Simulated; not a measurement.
Reactions of CH4BClOS (`SCOBCl`).

Isolated molecules relaxed with PBE0-D4/def2-TZVP; ΔE leaves out vibrations. CCSD(T)/CBS adds triple-zeta CCSD(T) − MP2 to the extrapolated MP2 energy (def2 sets, frozen cores). This one scheme is used for every species. Functionals use def2-TZVPP. B3LYP here is the variant with VWN-RPA as its local correlation; programs differ in this. For Se outer-core shells are correlated without core-valence functions, which leaves a few kJ/mol of doubt a bond. Scalar relativity is left out up to krypton. Each species was taken in one conformer, which may not be the lowest. Close contacts that the SMILES don't draw, and that count in the energies: Cl···Al 2.55 Å in `[CH3][Al]([CH3])[O]BCl`.

| reaction | CCSD(T)/CBS(def2) (kcal/mol) |
| --- | --- |
| `SCOBCl` + `[CH3][Al]([CH3])[OH]` → `[CH3][Al]([CH3])[O]BCl` + `OCS` | -4.1 |
| `SCOBCl` + `F[SiH]1CN1` → `F[SiH]1CN1CS` + `OBCl` | -9.8 |
| `SCOBCl` + `C[SeH]` → `C[Se]BCl` + `OCS` | 15.0 |
| `SCOBCl` + `C=C=N` → `C=C=NCS` + `OBCl` | -6.6 |
| `SCOBCl` + H₂O → `OBCl` + `OCS` | ? |
| `SCOBCl` + CH₃OH → `COBCl` + `OCS` | ? |

Task: Fill in the missing values. (Estimate.)

Result: The calculation gave: `SCOBCl` + H₂O → `OBCl` + `OCS`: +1.6 kcal/mol; `SCOBCl` + CH₃OH → `COBCl` + `OCS`: +0.3 kcal/mol.

Largest T1 diagnostic: 0.015, for `C=C=N`.

Wall-clock times of runs on species here (3 to 13 atoms): PBE0-D4/def2-TZVPP single point (14 runs), 0.2 to 6.5 s each on 2 to 4 threads, plus one NVIDIA H100 GPU for 2 of the runs; PBE0-D4/def2-TZVP vibrational analysis (10 runs), 0.8 s to 4.7 min each on 2 to 4 threads. They ran on various AMD EPYC, Arm Neoverse and Intel Xeon processors (where recorded). Some hosts and some GPUs were shared with other jobs. The program was a development build.
